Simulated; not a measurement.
**Molecular dynamics of C$_{3}$H$_{9}$ClSi$_{2}$**

Input:

```yaml
crystal:
  periodic: [false, false, false]
  atoms:
    - { symbol: C, position_ang: [-2.029498, -0.999096, 1.935128] }
    - { symbol: C, position_ang: [-1.285812, -0.118974, 1.251429] }
    - { symbol: Cl, position_ang: [-0.290219, 1.06873, 2.222013] }
    - { symbol: Si, position_ang: [-1.114965, 0.041158, -0.611075] }
    - { symbol: Si, position_ang: [1.00695, -0.351423, -1.285342] }
    - { symbol: C, position_ang: [2.197456, 0.953643, -0.653411] }
    - { symbol: H, position_ang: [-2.642297, -1.732241, 1.396649] }
    - { symbol: H, position_ang: [-2.068994, -1.029362, 3.029981] }
    - { symbol: H, position_ang: [-1.555526, 1.374115, -0.968149] }
    - { symbol: H, position_ang: [-2.052105, -0.912143, -1.168824] }
    - { symbol: H, position_ang: [1.428026, -1.6569, -0.822512] }
    - { symbol: H, position_ang: [1.038724, -0.371569, -2.733263] }
    - { symbol: H, position_ang: [2.177036, 1.011948, 0.440559] }
    - { symbol: H, position_ang: [1.944966, 1.945832, -1.043576] }
    - { symbol: H, position_ang: [3.224557, 0.725381, -0.960107] }
basis:
  gaussian: { orbitals: STO-3G }
hamiltonian:
  xc: r2scan
  dispersion: d4
md:
  timestep: 0.5
  n_steps: 102
  ensemble: nve
  temperature: 700.0
  initial_velocities: maxwell_boltzmann
  seed: 768436
```

Run as:

```bash
$ dft run input.yaml --threads 1 --pin off --max-ram 2048MiB --backend cpu --events-out ev --progress --plain --runs-dir out
```

It starts from a relaxed structure.

Output, in part (step lines, the closing report, with atoms numbered from 0):

```
md step     0: t =     0.00 fs  T =   700.0 K  F+E_penalty+E_count = -31175.63801648 eV  E_kin = 1.176266 eV  conserved = -31174.46175049 eV  (21 SCF iters)
md step     1: t =     0.50 fs  T =   680.4 K  F+E_penalty+E_count = -31175.60482357 eV  E_kin = 1.143365 eV  conserved = -31174.46145874 eV  (26 SCF iters)
md step     2: t =     1.00 fs  T =   625.5 K  F+E_penalty+E_count = -31175.51113750 eV  E_kin = 1.051014 eV  conserved = -31174.46012355 eV  (26 SCF iters)
md step     3: t =     1.50 fs  T =   547.9 K  F+E_penalty+E_count = -31175.37875199 eV  E_kin = 0.920720 eV  conserved = -31174.45803244 eV  (26 SCF iters)
md step     4: t =     2.00 fs  T =   467.1 K  F+E_penalty+E_count = -31175.24079100 eV  E_kin = 0.784964 eV  conserved = -31174.45582722 eV  (26 SCF iters)
md step     5: t =     2.50 fs  T =   403.1 K  F+E_penalty+E_count = -31175.13170401 eV  E_kin = 0.677406 eV  conserved = -31174.45429770 eV  (26 SCF iters)
md step     6: t =     3.00 fs  T =   369.7 K  F+E_penalty+E_count = -31175.07522988 eV  E_kin = 0.621209 eV  conserved = -31174.45402086 eV  (26 SCF iters)
md step     7: t =     3.50 fs  T =   369.4 K  F+E_penalty+E_count = -31175.07572702 eV  E_kin = 0.620675 eV  conserved = -31174.45505152 eV  (26 SCF iters)
[... lines left out ...]
Total energy: -31175.01520236 eV, -1145.6606775023 hartree
Atom 0 at    -2.153042    -0.917017     1.868122 Å, force     0.282148     0.163460    -1.534909 eV/Å
Atom 1 at    -1.243067    -0.048004     1.286136 Å, force    -2.173221    -1.615844     0.403003 eV/Å
Atom 2 at    -0.321955     1.048960     2.405637 Å, force     0.399614    -0.115843    -0.216393 eV/Å
Atom 3 at    -1.072941     0.022071    -0.645875 Å, force     1.192917     0.242072     1.498519 eV/Å
Atom 4 at     1.087134    -0.453487    -1.323148 Å, force    -0.753848     0.472968     0.595110 eV/Å
Atom 5 at     2.130972     1.091293    -0.906613 Å, force    -0.816507    -0.689973     0.362203 eV/Å
Atom 6 at    -2.839639    -1.430455     1.110493 Å, force     1.057744     0.296309     1.303648 eV/Å
Atom 7 at    -2.305483    -1.212109     2.951287 Å, force     0.284080     0.892067    -1.210443 eV/Å
Atom 8 at    -1.163290     1.394177    -1.021972 Å, force    -0.394430     0.658557    -0.113163 eV/Å
Atom 9 at    -2.256373    -0.654590    -1.129188 Å, force     0.215163    -0.268507    -0.153272 eV/Å
Atom 10 at     1.626001    -1.628628    -0.718650 Å, force     0.225102    -0.345487     0.414679 eV/Å
Atom 11 at     0.952086    -0.796044    -2.701536 Å, force     0.283727     0.226737    -0.707281 eV/Å
Atom 12 at     2.187211     1.191404     0.183471 Å, force    -0.023324    -0.090099     0.060522 eV/Å
Atom 13 at     1.611362     1.973752    -1.259504 Å, force    -0.166173     0.483131    -0.288546 eV/Å
Atom 14 at     3.148617     1.124466    -1.276556 Å, force     0.387007    -0.309547    -0.413677 eV/Å
Dipole moment:    -0.058098    -0.276031    -0.454112 e Å
```

The steps, from the saved trajectory:

| time (fs) | T (K) | potential energy less start (eV) | conserved less start (meV/atom) |
| --- | --- | --- | --- |
| 0.0 | 700 | 0.000 | 0.00 |
| 1.5 | 548 | 0.259 | 0.25 |
| 3.0 | 370 | 0.563 | 0.52 |
| 4.5 | 424 | 0.466 | 0.20 |
| 6.0 | 421 | 0.471 | 0.14 |
| 7.5 | 276 | 0.718 | 0.38 |
| 9.0 | 212 | 0.826 | 0.39 |
| 10.5 | 264 | 0.738 | 0.32 |
| 12.0 | 350 | 0.592 | 0.22 |
| 13.5 | 356 | 0.581 | 0.18 |
| 15.0 | 283 | 0.707 | 0.41 |
| 16.5 | 355 | 0.585 | 0.36 |
| 18.0 | 522 | 0.301 | 0.10 |
| 19.5 | 501 | 0.337 | 0.14 |
| 21.0 | 327 | 0.632 | 0.40 |
| 22.5 | 280 | 0.712 | 0.46 |
| 24.0 | 418 | 0.477 | 0.20 |
| 25.5 | 463 | 0.400 | 0.06 |
| 27.0 | 304 | 0.672 | 0.39 |
| 28.5 | 271 | 0.727 | 0.43 |
| 30.0 | 407 | 0.494 | 0.12 |
| 31.5 | 409 | 0.492 | 0.20 |
| 33.0 | 313 | 0.656 | 0.37 |
| 34.5 | 296 | 0.685 | 0.37 |
| 36.0 | 380 | 0.543 | 0.33 |
| 37.5 | 498 | 0.341 | 0.15 |
| 39.0 | 462 | 0.401 | 0.12 |
| 40.5 | 290 | 0.697 | 0.47 |
| 42.0 | 317 | 0.649 | 0.35 |
| 43.5 | 437 | 0.443 | 0.08 |
| 45.0 | 354 | 0.584 | 0.20 |
| 46.5 | 182 | 0.877 | 0.46 |
| 48.0 | 189 | 0.864 | 0.40 |
| 49.5 | 317 | 0.646 | 0.18 |
| 51.0 | 331 | 0.623 | 0.15 |

All steps were run. The conserved energy stayed within 0.52 meV per atom of its start (net change 0.15 meV per atom), so the integration is sound. The temperature averaged 0.49 of the 700 K drawn at the start: a run that starts near a minimum puts about half its kinetic energy into the potential. A run of 0.051 ps of so small a system gives no equilibrium averages. Limits of this set-up: minimal basis.

The same pairs are bonded in the first frame and the last. Pairs count as bonded within 1.25 times the sum of covalent radii (0.12 Å more for H–H).

Last frame:

```xyz
15
Properties=species:S:1:pos:R:3
C -2.153 -0.917 1.868
C -1.243 -0.048 1.286
Cl -0.322 1.049 2.406
Si -1.073 0.022 -0.646
Si 1.087 -0.454 -1.323
C 2.131 1.091 -0.907
H -2.840 -1.431 1.111
H -2.305 -1.212 2.951
H -1.163 1.394 -1.022
H -2.256 -0.655 -1.129
H 1.626 -1.629 -0.719
H 0.952 -0.796 -2.701
H 2.187 1.191 0.183
H 1.611 1.974 -1.260
H 3.149 1.125 -1.277
```

Time of the run: 13 min on 1 thread of Arm Neoverse V1 (shared host), peak memory 0.14 GiB.
